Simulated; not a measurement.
Results of a calculation; reference values are marked as such.
P11+, 4 electrons, occupied as [He] 2s1.5 3d0.5 (fractional occupations, a model configuration).

Level of theory: scalar-relativistic Kohn-Sham, exchange-only LDA, spin-polarised, spherical densities, point nucleus; open shells are filled with parallel spins first (a radial shooting solver on a logarithmic mesh with Libxc functionals).

Energy parts (hartree):
| part | energy |
|---|---|
| total | -251.70089 |
| kinetic | 253.09248 |
| electron-nucleus | -526.49742 |
| Hartree | 31.58355 |
| exchange | -9.87950 |

Orbitals (lengths in bohr, moments of r in powers of bohr; r(90%) holds 90 % of the orbital's charge):
orbital  occ.  eigenvalue (hartree)  r(90%)
1s up       1             -94.89966   0.184
1s down     1             -94.82830   0.184
2s up       1             -20.02703   0.676
2s down   0.5             -19.74489   0.676
2p up       0             -18.95678   0.617
2p down     0             -18.70301   0.616
3s up       0              -8.15965    1.51
3s down     0              -7.92455    1.52
3d up     0.5              -7.56612    1.30
3d down     0              -7.30572    1.32
4d up       0              -4.09913    2.55
4d down     0              -3.98104    2.61
4f up       0              -4.02619    2.21
4f down     0              -3.86611    2.29

The highest occupied level is 3d up at -205.88 eV. The configuration is held as typed, so some empty levels lie below it. Summed over all electrons, <r^2> = 0.7967 bohr^2, which gives a Langevin (diamagnetic) susceptibility term of -0.631 x 10^-6 cm^3/mol. Spin moment in Bohr magnetons: 1.

Cost: the calculation behind this took 0.11 s of wall time on one thread (processor not recorded).
